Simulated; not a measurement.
Kinetic energies: the exact non-interacting value of the Kohn-Sham orbitals and orbital-free approximations, in hartree. Species: Ca2+ [Ar]; Au [Xe] 4f14 5d10 6s1; Ac2+ [Rn] 7s1; Sr2+ [Kr]; Ar [Ar]. Calculated with a radial shooting solver on a logarithmic mesh with Libxc functionals: non-relativistic Kohn-Sham, PBE, spin-polarised, spherical densities, point nucleus. Every spin shell is full or empty, so the densities are truly spherical. Functionals are evaluated on that one density, not self-consistently.

| functional | Ca2+ | Au | Ac2+ | Sr2+ | Ar |
|---|---|---|---|---|---|
| exact | 676.033 | 17864.8 | 23720.5 | 3130.71 | 526.733 |
| Thomas-Fermi | 629.16 | 17035 | 22666 | 2950.4 | 489.61 |
| von Weizsacker | 383.58 | 6351.9 | 8101.4 | 1425.7 | 307.82 |
| TF + vW | 1012.7 | 23387 | 30767 | 4376.1 | 797.43 |
| TF + vW/9 | 671.78 | 17741 | 23566 | 3108.9 | 523.81 |
| TF + vW/5 | 705.88 | 18305 | 24286 | 3235.6 | 551.17 |
| LC94 | 676.70 | 17867 | 23730 | 3132.6 | 527.59 |
| APBEK | 677.48 | 17871 | 23735 | 3134.9 | 528.24 |
| Perdew 92 | 671.87 | 17742 | 23568 | 3109.2 | 523.88 |
| Thakkar | 674.73 | 17725 | 23532 | 3115.7 | 526.24 |
| Pearson | 666.59 | 17713 | 23533 | 3098.8 | 519.26 |
| PG1 | 828.24 | 20090 | 26547 | 3658.4 | 650.37 |
| DePristo-Kress | 676.29 | 17828 | 23676 | 3128.9 | 527.20 |
| Ernzerhof | 675.42 | 17778 | 23613 | 3119.2 | 526.78 |

Time and hardware: 5 timed runs behind this needed 0.14 to 0.34 s of wall time each (median 0.2 s), on one thread (processor not recorded).
